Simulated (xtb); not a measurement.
xtb was given this input:
```
$ xtb mol.xyz --gfn 0 --chrg 1 --json

# file mol.xyz
4

Br     2.15381486    -0.76656861     0.03488864
Ge     0.00000000     0.00000000     0.00000000
Br    -1.74104207    -1.48206826    -0.00304627
Br    -0.41277279     2.24863687    -0.03184237
```

Predict the partial charges in atom order from GFN0-xTB (xtb 6.7.1).

Br1 0.04, Ge2 0.87, Br3 0.04, Br4 0.04

Estimate the HOMO-LUMO gap that GFN0-xTB returns for this input.

3.89 eV

Estimate the total energy that GFN0-xTB returns for this input.

-11.2646 Eh
